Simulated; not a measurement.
Valence configurations of Bk (all share [Rn]). All-electron calculation, Dirac Kohn-Sham, LDA (Slater exchange, Perdew-Wang correlation), spin-unpolarised, spherical densities, finite nucleus; open shells are shared between the two j in proportion to 2j + 1; Fermi nuclear charge, rms radius 5.82 fm (estimated from 0.836 A^(1/3) + 0.57 fm). Program: a radial shooting solver on a logarithmic mesh with Libxc functionals. Energies are relative to 5f9 7s2; eigenvalues in eV.

| valence | E (eV) | e(5f5/2) | e(5f7/2) | e(6d3/2) | e(6d5/2) | e(7p1/2) |
|---|---|---|---|---|---|---|
| 5f9 7s2 | 0.000 | -4.482 | -3.024 | - | - | - |
| 5f9 6d0.5 7s1.5 | 1.511 | -4.292 | -2.836 | -1.317 | -0.914 | - |
| 5f9 7s1.5 7p0.5 | 1.583 | -5.340 | -3.880 | - | - | -1.884 |
| 5f9 6d1 7s1 | 3.030 | -4.169 | -2.715 | -1.292 | -0.906 | - |
| 5f9 7s1 7p1 | 3.239 | -6.139 | -4.678 | - | - | -2.264 |
| 5f8 6d1 7s2 | 3.941 | -8.413 | -6.857 | -2.485 | -1.887 | - |
| 5f8 7s2 7p1 | 5.234 | -11.023 | -9.459 | - | - | -2.723 |
| 5f9 7p2 | 6.778 | -7.610 | -6.144 | - | - | -2.908 |
| 5f7 7s1.5 7p2.5 | 18.733 | -18.724 | -17.054 | - | - | -4.158 |

NIST lists [Rn] 5f9 7s2 as the ground configuration; this level of theory agrees among the configurations tried. The energies are those of spherical spin-averaged densities, not of single terms. No valid solution was reached for [Rn] 5f10 7s1.

Time and hardware: 10 timed runs behind this (1 unconverged or failed) lasted 0.21 to 2.1 s of wall time each (median 0.23 s), on one thread (processor not recorded).
